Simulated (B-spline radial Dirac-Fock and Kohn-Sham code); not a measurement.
## Scattering functions of Po³⁺

System: Po³⁺, 1s2 2s2 2p6 3s2 3p6 3d10 4s2 4p6 4d10 4f14 5s2 5p6 5d10 6s2 6p1.

The run's input, task.json:

```json
{"items": [{
  "Z": 84,
  "q": 3,
  "cfg": [[1, 0, 2], [2, 0, 2], [2, 1, 6], [3, 0, 2], [3, 1, 6], [3, 2, 10], [4, 0, 2], [4, 1, 6], [4, 2, 10], [4, 3, 14], [5, 0, 2], [5, 1, 6], [5, 2, 10], [6, 0, 2], [6, 1, 1]],
  "A": 209,
  "rrms": 5.5628,
  "do": ["scatter"],
  "s": [0.0, 0.05, 0.1, 0.15, 0.2, 0.25, 0.3, 0.35, 0.4, 0.45, 0.5, 0.6, 0.7, 0.8, 0.9, 1.0, 1.1, 1.2, 1.4, 1.6, 1.8, 2.0, 2.5, 3.0, 3.5, 4.0, 5.0, 6.0],
  "pz": [0, 0.1, 0.14, 0.2, 0.27, 0.38, 0.54, 0.75, 1.0, 1.5, 2.1, 2.9, 4.0, 5.6, 7.9, 11.0, 15.0, 22.0, 30.0, 42.0, 59.0],
  "hv_scatter": [1000, 5000, 8047.8, 20000, 30000, 50000, 500000, 1000000]
}]}
```

Launch: `python xray_run.py task.json out`

Calculated with a radial atomic solver, using Dirac-Fock orbitals of the configuration average with a finite nucleus. f₀ is the Fourier transform of the spherical electron density, S the Waller-Hartree incoherent function, and s = sin θ/λ.

| s (Å⁻¹) | f₀ | S |
| --- | --- | --- |
| 0 | 81.000 | 0.000 |
| 0.05 | 80.196 | 0.889 |
| 0.1 | 77.961 | 3.115 |
| 0.15 | 74.730 | 5.824 |
| 0.2 | 70.983 | 8.454 |
| 0.25 | 67.095 | 10.882 |
| 0.3 | 63.289 | 13.177 |
| 0.35 | 59.677 | 15.407 |
| 0.4 | 56.307 | 17.587 |
| 0.45 | 53.191 | 19.706 |
| 0.5 | 50.327 | 21.756 |
| 0.6 | 45.302 | 25.645 |
| 0.7 | 41.068 | 29.229 |
| 0.8 | 37.431 | 32.428 |
| 0.9 | 34.230 | 35.211 |
| 1 | 31.355 | 37.635 |
| 1.1 | 28.751 | 39.794 |
| 1.2 | 26.400 | 41.772 |
| 1.4 | 22.443 | 45.363 |
| 1.6 | 19.449 | 48.598 |
| 1.8 | 17.278 | 51.551 |
| 2 | 15.709 | 54.247 |
| 2.5 | 13.064 | 59.793 |
| 3 | 10.892 | 63.725 |
| 3.5 | 8.910 | 66.545 |
| 4 | 7.318 | 68.701 |
| 5 | 5.445 | 71.859 |
| 6 | 4.569 | 74.048 |

f₀ starts at the number of electrons, 81, and has fallen to half at s ≈ 0.72 Å⁻¹. The sum of ⟨r²⟩ over the electrons is 44.53 bohr².
